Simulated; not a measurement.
C₂H₅BFN, SMILES `C=C(N)BF`. Total charge 0; spin multiplicity 1.

```xyz
10

C    -0.694    0.728   -0.979
C    -0.028    0.127    0.026
N     0.726    0.785    0.974
B    -0.159   -1.411    0.117
F     0.541   -2.066    1.039
H    -1.303    0.132   -1.645
H    -0.658    1.799   -1.157
H     1.398    0.232    1.477
H     1.030    1.722    0.770
H    -0.853   -2.048   -0.621
```

List the harmonic frequencies (cm⁻¹, unscaled) at PBE0-D4/def2-TZVP. (Estimate.)

The calculation gave: 128, 203, 372, 397, 445, 489, 552, 739, 857, 875, 890, 1006, 1098, 1127, 1293, 1439, 1446, 1651, 1673, 2636, 3152, 3258, 3602, 3712.

Is this a minimum?

Yes, all 24 modes are real.

Give the ideal-gas thermochemistry at 298.15 K and 1 bar (rigid rotor, harmonic oscillator; point group C1, symmetry number 1).

Zero-point energy 197.6 kJ/mol; H(298) − E = 215.3 kJ/mol; entropy 311.9 J/(mol·K), of which translation 162.3, rotation 107.0, vibration 42.6; G(298) − E = 122.3 kJ/mol.

Rotational constants (cm⁻¹)?

0.3126, 0.1289, 0.09145.

Wall times of runs on this molecule (10 atoms): PBE0-D4/def2-TZVP relaxation, 37 s; PBE0-D4/def2-TZVP vibrational analysis, 2.5 min. They ran on 2 threads of Arm Neoverse V2. The hosts were shared with other jobs. The program was a development build.
